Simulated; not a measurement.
Values are calculated unless marked as measured or tabulated.
All-electron atom: the californium ion Cf3+ in [Rn] 5f9. Code: a radial shooting solver on a logarithmic mesh with Libxc functionals. Model: Dirac Kohn-Sham, relativistic LDA (MacDonald-Vosko exchange, VWN5 correlation), spin-unpolarised, spherical densities, finite nucleus; open shells fill j = l - 1/2 first; Fermi nuclear charge, rms radius 5.84 fm (estimated from 0.836 A^(1/3) + 0.57 fm).

Radial electron density D(r) = 4 pi r^2 rho(r):

| r (bohr) | D(r) (e/bohr) |
|---|---|
| 0.001071 | 34.81 |
| 0.001236 | 41.32 |
| 0.001428 | 48.78 |
| 0.001662 | 57.73 |
| 0.00192 | 67.24 |
| 0.002217 | 77.69 |
| 0.002581 | 89.58 |
| 0.002981 | 101.4 |
| 0.00347 | 114.1 |
| 0.004008 | 125.8 |
| 0.004629 | 136.6 |
| 0.005388 | 146.2 |
| 0.006223 | 152.9 |
| 0.007187 | 156.6 |
| 0.008367 | 156.9 |
| 0.009662 | 153.9 |
| 0.01116 | 148.7 |
| 0.01299 | 142.3 |
| 0.015 | 137.8 |
| 0.01733 | 136.9 |
| 0.02017 | 142.0 |
| 0.0233 | 152.8 |
| 0.0269 | 167.4 |
| 0.03132 | 182.5 |
| 0.03617 | 191.2 |
| 0.04177 | 190.6 |
| 0.04863 | 180.0 |
| 0.05616 | 166.1 |
| 0.06538 | 157.0 |
| 0.07551 | 160.4 |
| 0.0872 | 174.0 |
| 0.1015 | 187.8 |
| 0.1172 | 186.5 |
| 0.1354 | 166.9 |
| 0.1576 | 138.4 |
| 0.182 | 122.6 |
| 0.2102 | 126.0 |
| 0.2448 | 138.4 |
| 0.2827 | 138.1 |
| 0.3264 | 117.4 |
| 0.38 | 84.52 |
| 0.4389 | 60.48 |
| 0.5069 | 50.36 |
| 0.5901 | 48.19 |
| 0.6815 | 45.02 |
| 0.787 | 37.94 |
| 0.9162 | 29.08 |
| 1.058 | 22.20 |
| 1.232 | 16.88 |
| 1.423 | 12.72 |
| 1.643 | 8.872 |
| 1.913 | 5.324 |
| 2.209 | 2.819 |
| 2.551 | 1.259 |
| 2.97 | 0.4366 |
| 3.43 | 0.1281 |
| 3.961 | 0.02950 |
| 4.611 | 0.004687 |
| 5.325 | 0.0006081 |

D(r) has 4 maxima, at r = 0.00785, 0.0386, 0.108, 0.263 bohr, and minima at 0.0165, 0.0675, 0.189 bohr, inside which lie 2.10, 10.79, 30.23 electrons.

Cost: the run behind this took 0.21 s on one thread (processor not recorded).
